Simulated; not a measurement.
All-electron atom: Al3+ in [He] 2s1 2p6 3d1 (not the ground configuration).

All-electron calculation, scalar-relativistic Kohn-Sham, PBEsol, spin-unpolarised, spherical densities, finite nucleus; Fermi nuclear charge, rms radius 3.061 fm. Program: a radial shooting solver on a logarithmic mesh with Libxc functionals.

Energy parts (eV):
total: -6404.087
kinetic: 6416.098
electron-nucleus: -14841.968
Hartree: 2464.255
exchange-correlation: -442.473

Orbitals (lengths in bohr, moments of r in powers of bohr; r(max) is where P^2 peaks; r(90%) holds 90 % of the orbital's charge):
| orbital | occ. | eigenvalue (eV) | r(max) | <r^4> | <r> | r(90%) |
|---|---|---|---|---|---|---|
| 1s | 2 | -1571.870 | 0.07841 | 0.0009836 | 0.1203 | 0.215 |
| 2s | 1 | -162.1772 | 0.4898 | 0.3509 | 0.6071 | 0.953 |
| 2p | 6 | -124.4746 | 0.4180 | 0.3607 | 0.5710 | 0.954 |
| 3d | 1 | -21.0737 | 2.082 | 80.08 | 2.430 | 3.74 |

The highest occupied level is 3d at -21.074 eV. The density falls to 0.001 e/bohr^3 at r = 3.59 bohr. Summed over all electrons, <r^2> = 9.805 bohr^2, which gives a Langevin (diamagnetic) susceptibility term of -7.77 x 10^-6 cm^3/mol. The electron density at the nucleus is 1451 e/bohr^3 (large components only).

The run behind this took 0.05 s (wall time) on one thread (processor not recorded).
